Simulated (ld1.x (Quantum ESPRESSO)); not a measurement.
## Pseudopotential generation for thulium (Tm): PAW, PW91, scalar-relativistic.

ld1.x (Quantum ESPRESSO) 7.5 input, shortened:

```
&input
   title='Tm', zed=69., rel=1, dft='PW91', iswitch=3,
   config='[Xe] 4f12 5d1 6s2 6p0'
 /
 &inputp
   pseudotype=3, lpaw=.true., tm=.true., lloc=-1, rcloc=2.75,
   nlcc=.true., new_core_ps=.true.,
   which_augfun='PSQ', rmatch_augfun=0.35
 /
8
5S  1  0   2.00   0.00  1.55  1.80  0.0
6S  2  0   2.00   0.00  1.55  1.80  0.0
5P  2  1   6.00   0.00  2.05  2.60  0.0
6P  3  1   0.00   0.00  2.05  2.60  0.0
5D  3  2   1.00   0.00  2.15  3.00  0.0
5D  3  2   0.00   1.05  2.15  3.00  0.0
4F  4  3  12.00   0.00  0.45  0.60  0.0
4F  4  3   0.00   0.05  0.45  0.60  0.0
 &test
   configts(1)='4f12 5s2 5p6 5d1 6s2 6p0'
 /
```

All-electron outer shells of the reference configuration (PW91, scalar-relativistic, ld1.x):

```csv
shell,level (eV),outermost node (bohr),outermost maximum (bohr)
4p,-333.91,0.26,0.49
4d,-179.02,0.24,0.50
5s,-57.71,0.59,1.08
5p,-30.43,0.63,1.24
4f,-9.62,–,0.49
6s,-4.53,1.46,3.13
5d,-2.02,0.71,1.87
6p,-1.37,1.78,4.33
```

Results:

| Property | Result |
| --- | --- |
| Cutoffs needed | over 300 Ry and over 300 Ry (the cutoffs (Ry, on a coarse ladder) from which the occupation-weighted sum of valence levels, in a spherical-Bessel basis at the reference potential, stays within 10 and 1 mRy of its value at 400 Ry) |
| Ghost test | no extra level below or beside the all-electron valence levels (s, p, d, f tested) (spherical-Bessel basis up to 400 Ry, 20 bohr box) |
| Configuration tests | test run stopped at test 1 of 7 (negative rho) |
| Lowest eigenvalue of the overlap operator | 0.09 (p channel) |
| Density cutoff estimated by the generator | 4281 Ry |

Generation and tests took about 1.7 s on one core of a shared server CPU.
